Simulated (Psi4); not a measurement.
CdI, charge +1, singlet, geometry from GFN2-xTB (such geometries of metal compounds can be far from the true shape) (core potentials on Cd, I).

Input for Psi4:
```
memory 2 GB

molecule {
1 1
Cd   -0.00000000   -0.00000000   -1.34136029
I     0.00000000    0.00000000    1.21481687
}

set {
  basis def2-svp
}

energy('b3lyp')
print_variables()
```

What does this run give for the total energy, nuclear repulsion energy, number of basis functions?


```json
{
 "total_energy": "-465.3055 Eh",
 "nuclear_repulsion_energy": "103.5095 Eh",
 "number_of_basis_functions": "57"
}
```
